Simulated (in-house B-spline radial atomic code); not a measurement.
Atomic self-consistent-field run: the hafnium ion Hf⁴⁺. Method: scalar-relativistic (X2C) BLYP, spin-polarised, spherical fractional occupations, Fermi nucleus of rms radius 5.347 fm. Calculated with a B-spline radial code for spherical atoms.

Command:
```bash
python run_scf.py task.json out
```
Settings (nuclear radius in fm, mass in u):
```
Z                72
configuration    [Xe] 4f14
hamiltonian      x2c
method           b88,lyp
spin_polarised   True
nucleus          fermi
rms_radius       5.347
atomic_mass      179.94656
speed_of_light   137.035999084
```

Output (hartree, bohr):
```
 radial grid: 69 intervals, B-splines of order 8, outer radius 30.8511 bohr

 iter        energy (Eh)    residual
    1      -15075.546946    5.04e-01
    2      -15075.698615    2.00e-01
    3      -15076.571716    1.10e-01
    4      -15076.750754    5.09e-02
    5      -15076.480770    1.13e-01
    6      -15076.822932    2.90e-03
    7      -15076.823101    1.17e-04
    8      -15076.823101    4.35e-05
    9      -15076.823101    3.73e-06
   10      -15076.823101    1.25e-08

 total energy                    -15076.82310
 kinetic                           16873.8716
 electron-nucleus                 -37461.7295
 Hartree                            5823.7219
 exchange-correlation               -312.6871

 orbital      occ     eigenvalue          <r>       <r^2>       <1/r>       r_max
 1s up      1.000     -2393.1581    0.0182021 0.000463193     91.5103     0.01097
 1s down    1.000     -2393.1581    0.0182021 0.000463193     91.5103     0.01097
 2s up      1.000      -410.5065    0.0796062  0.00755555     21.3193     0.06791
 2s down    1.000      -410.5065    0.0796062  0.00755555     21.3193     0.06791
 2p up      3.000      -361.7792    0.0711819  0.00620575     18.0796      0.0551
 2p down    3.000      -361.7792    0.0711819  0.00620575     18.0796      0.0551
 3s up      1.000       -94.7040     0.208209   0.0496975     7.67238      0.1923
 3s down    1.000       -94.7040     0.208209   0.0496975     7.67238      0.1923
 3p up      3.000       -80.0679     0.207828   0.0501788     6.80521      0.1896
 3p down    3.000       -80.0679     0.207828   0.0501788     6.80521      0.1896
 3d up      5.000       -62.2113     0.188938   0.0418675     6.35609      0.1545
 3d down    5.000       -62.2113     0.188938   0.0418675     6.35609      0.1545
 4s up      1.000       -20.2703     0.468391    0.247987     3.17724      0.4379
 4s down    1.000       -20.2703     0.468391    0.247987     3.17724      0.4379
 4p up      3.000       -15.4443     0.497022    0.281356     2.81924       0.458
 4p down    3.000       -15.4443     0.497022    0.281356     2.81924       0.458
 4d up      5.000        -9.0774     0.535603    0.333054     2.47849      0.4715
 4d down    5.000        -9.0774     0.535603    0.333054     2.47849      0.4715
 5s up      1.000        -3.9472      1.12555     1.42252     1.20119       1.014
 5s down    1.000        -3.9472      1.12555     1.42252     1.20119       1.014
 5p up      3.000        -2.7782       1.3058     1.92633     1.00348       1.149
 5p down    3.000        -2.7782       1.3058     1.92633     1.00348       1.149
 4f up      7.000        -2.1197     0.670007     0.57463     1.92463      0.4546
 4f down    7.000        -2.1197     0.670007     0.57463     1.92463      0.4546
```


One-electron X2C: radii and densities carry no picture-change correction, so inner-shell <1/r> comes out high (for 1s by about 2 % at Z = 33, 5 % at 54, 10 % at 75, 30 % at 118) and <r> low.

The calculation behind this took 0.28 s (wall time) on one thread (processor not recorded).
